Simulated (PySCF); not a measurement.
Isomers of C5H14SSi2, mass 162.035 u with the commonest isotopes. Level of theory: PBE0/pcSseg-1 in PySCF (dipole) on a GFN2-xTB geometry, gas phase. One conformer each, none proved a minimum here; rigid rotors.

Problem. Order these by dipole moment, smallest first.
A. `[CH3:1][CH2:2]/[CH:3]=[CH:4]\[SiH2:5][S:6][SiH2:7][CH3:8]` with C1–C2–C3–C4 -116°, C3–C4–Si5–S6 175°, C4–Si5–S6–Si7 61°, Si5–S6–Si7–C8 57°
B. `[CH3:1][S:2][C@H:3]1[CH2:4][C@@H:5]([SiH2:6][SiH3:7])[CH2:8]1` with C1–S2–C3–C4 -48°, C4–C5–Si6–Si7 -62°, S2–C3–C4–C5 134°, C3–C4–C5–Si6 -131°, C4–C5–C8–C3 10°, S2–C3–C8–C5 -135°
C. `[CH3:1][CH2:2][Si:3]1([CH2:4][SiH3:5])[CH2:6][S:7][CH2:8]1` with C1–C2–Si3–C4 50°, C2–Si3–C4–Si5 58°
D. `[CH2:1]=[C:2]([CH3:3])[Si@H:4]([CH2:5][CH3:6])[S:7][SiH3:8]` with C1–C2–Si4–C5 74°, C2–Si4–C5–C6 57°, C2–Si4–S7–Si8 -54°
E. `[CH3:1][S:2]/[CH:3]=[CH:4]/[C@@H:5]([CH3:6])[SiH2:7][SiH3:8]` with C1–S2–C3–C4 177°, C3–C4–C5–C6 139°, C4–C5–Si7–Si8 53°

Solution. B (1.22 D), E (1.54 D), D (1.98 D), C (2.63 D), A (2.88 D).

Problem. Order these by rotational constant A, largest first.
A. `[CH3:1][CH2:2]/[CH:3]=[CH:4]\[SiH2:5][S:6][SiH2:7][CH3:8]` with C1–C2–C3–C4 -116°, C3–C4–Si5–S6 175°, C4–Si5–S6–Si7 61°, Si5–S6–Si7–C8 57°
B. `[CH3:1][S:2][C@H:3]1[CH2:4][C@@H:5]([SiH2:6][SiH3:7])[CH2:8]1` with C1–S2–C3–C4 -48°, C4–C5–Si6–Si7 -62°, S2–C3–C4–C5 134°, C3–C4–C5–Si6 -131°, C4–C5–C8–C3 10°, S2–C3–C8–C5 -135°
C. `[CH2:1]=[C:2]([CH3:3])[Si@H:4]([CH2:5][CH3:6])[S:7][SiH3:8]` with C1–C2–Si4–C5 74°, C2–Si4–C5–C6 57°, C2–Si4–S7–Si8 -54°
D. `[CH3:1][CH2:2]/[C:3](=[CH:4]/[SiH3:5])[SiH2:6][S:7][CH3:8]` with C1–C2–C3–C4 -107°, C2–C3–Si6–S7 -112°, C3–Si6–S7–C8 -176°
E. `[CH2:1]=[CH:2][SiH2:3][S:4][Si:5]([CH3:6])([CH3:7])[CH3:8]` with C1–C2–Si3–S4 -142°, C2–Si3–S4–Si5 154°
F. `[CH3:1][S:2]/[CH:3]=[CH:4]/[C@@H:5]([CH3:6])[SiH2:7][SiH3:8]` with C1–S2–C3–C4 177°, C3–C4–C5–C6 139°, C4–C5–Si7–Si8 53°

Solution. A (2412 MHz), B (2356 MHz), E (2243 MHz), C (1507 MHz), F (1418 MHz), D (1167 MHz).

Problem. Order these by out-of-plane moment Σ m c² = (Ia + Ib − Ic)/2, largest first.
A. `[CH2:1]=[C:2]([CH3:3])[Si@H:4]([CH2:5][CH3:6])[S:7][SiH3:8]` with C1–C2–Si4–C5 74°, C2–Si4–C5–C6 57°, C2–Si4–S7–Si8 -54°
B. `[CH3:1][S:2][C@H:3]1[CH2:4][C@@H:5]([SiH2:6][SiH3:7])[CH2:8]1` with C1–S2–C3–C4 -48°, C4–C5–Si6–Si7 -62°, S2–C3–C4–C5 134°, C3–C4–C5–Si6 -131°, C4–C5–C8–C3 10°, S2–C3–C8–C5 -135°
C. `[CH3:1][CH2:2]/[C:3](=[CH:4]\[SiH3:5])[SiH2:6][S:7][CH3:8]` with C1–C2–C3–C4 -106°, C2–C3–Si6–S7 155°, C3–Si6–S7–C8 -59°
D. `[CH3:1][CH2:2]/[C:3](=[CH:4]/[SiH3:5])[SiH2:6][S:7][CH3:8]` with C1–C2–C3–C4 -107°, C2–C3–Si6–S7 -112°, C3–Si6–S7–C8 -176°
E. `[CH2:1]=[CH:2][SiH2:3][S:4][Si:5]([CH3:6])([CH3:7])[CH3:8]` with C1–C2–Si3–S4 -142°, C2–Si3–S4–Si5 154°
F. `[CH3:1][CH2:2][Si:3]1([CH2:4][SiH3:5])[CH2:6][S:7][CH2:8]1` with C1–C2–Si3–C4 50°, C2–Si3–C4–Si5 58°
G. `[CH3:1][S:2]/[CH:3]=[CH:4]/[C@@H:5]([CH3:6])[SiH2:7][SiH3:8]` with C1–S2–C3–C4 177°, C3–C4–C5–C6 139°, C4–C5–Si7–Si8 53°

Solution. E (102.83 u·Å²), B (85.84 u·Å²), F (71.51 u·Å²), D (69.50 u·Å²), A (67.68 u·Å²), C (53.85 u·Å²), G (39.87 u·Å²).

```csv
SMILES,point group,Ia (u·Å²),Ib (u·Å²),Ic (u·Å²),κ,μa (D),μb (D),μc (D)
C=C(C)[Si@H](CC)S[SiH3],C1,335.44,634.04,834.13,-0.58,1.11,1.58,0.43
CC[Si]1(C[SiH3])CSC1,C1,333.30,651.46,841.75,-0.62,2.34,1.15,0.34
CS/C=C/[C@@H](C)[SiH2][SiH3],C1,356.44,796.48,1073.19,-0.65,0.34,0.01,1.50
CC/C=C\[SiH2]S[SiH2]C,C1,209.54,1072.02,1145.90,-0.97,1.65,2.33,0.38
CS[C@H]1C[C@@H]([SiH2][SiH3])C1,C1,214.55,974.81,1017.69,-0.98,1.18,0.28,0.16
CC/C(=C\[SiH3])[SiH2]SC,C1,350.88,721.39,964.56,-0.61,1.30,0.56,1.48
CC/C(=C/[SiH3])[SiH2]SC,C1,433.13,569.95,864.08,0.04,0.09,1.00,1.06
C=C[SiH2]S[Si](C)(C)C,C1,225.32,906.88,926.54,-0.99,0.40,1.56,0.32
```

Time and hardware: 8 timed runs behind this (PBE0/pcSseg-1 NMR shielding; inputs of 22 atoms) needed 46 s to 2.9 min of wall time each (median 53 s), on one thread of various Arm Neoverse and Intel Xeon processors. The hosts were shared, so the times are rough.
